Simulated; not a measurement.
One molecule, several partners

SiH₄ beside different partners, each pair relaxed from a docking trial to one local arrangement, named by its closest contact against the van der Waals radii; a more strongly bound one may exist. Pairs that react, share a proton or have a doubtful reference are left out. Counterpoise interaction energies from the frozen fragments; negative means bound. Gas-phase electronic energies, without zero-point energy, by CCSD(T) at an estimated basis limit (MP2 extrapolated from triple and quadruple zeta, plus CCSD(T) − MP2 in triple zeta); the program, def2-TZVPPD and QZVPPD, frozen cores, on PBE0-D4/def2-TZVP (TZVPD for anions) structures. Extrapolation: Hartree–Fock as exp(−7.88 √X), correlation as X^−2.97.

```json
{"partner": "HBr", "closest contact, atom of SiH₄ first (Å)": "Si···Br 3.94", "Hartree–Fock limit (kcal/mol)": "0.57", "interaction energy (kcal/mol)": "-1.01"}
{"partner": "CO₂", "closest contact, atom of SiH₄ first (Å)": "Si···O 3.52", "Hartree–Fock limit (kcal/mol)": "0.41", "interaction energy (kcal/mol)": "-1.01"}
{"partner": "CH₂F₂ (SMILES FCF)", "closest contact, atom of SiH₄ first (Å)": "Si···F 3.35", "Hartree–Fock limit (kcal/mol)": "0.30", "interaction energy (kcal/mol)": "-1.23"}
{"partner": "CH₂O₂ (SMILES OC=O)", "closest contact, atom of SiH₄ first (Å)": "H···H 1.93", "Hartree–Fock limit (kcal/mol)": "-0.11", "interaction energy (kcal/mol)": "-2.60"}
{"partner": "Br⁻", "closest contact, atom of SiH₄ first (Å)": "Si···Br 3.15", "Hartree–Fock limit (kcal/mol)": "-4.14", "interaction energy (kcal/mol)": "?"}
{"partner": "GeH₄", "closest contact, atom of SiH₄ first (Å)": "Si···Ge 4.12", "Hartree–Fock limit (kcal/mol)": "0.81", "interaction energy (kcal/mol)": "-1.01"}
```

(1) What is the interaction energy with Br⁻? (An estimate is asked for; the value comes from the calculation.)

No T1 diagnostic of these runs exceeds 0.018. The filled d shells of Br, Ge are correlated in sets not built for that, so values that involve them are less sure.

For scale, one of the runs: CCSD(T)/def2-TZVPPD, 267 basis functions, launched by `dft run in.yaml --threads 4 --pin off --events-out ev --progress --plain --max-ram 9574MiB`. Time: 4.4 min of wall clock on 4 CPU threads of an Arm Neoverse N1; the host was shared. Peak host memory: 6.8 GiB.

## Answers

(1) By the calculation: -9.22 kcal/mol. It counts from the two fragments frozen as in the pair.
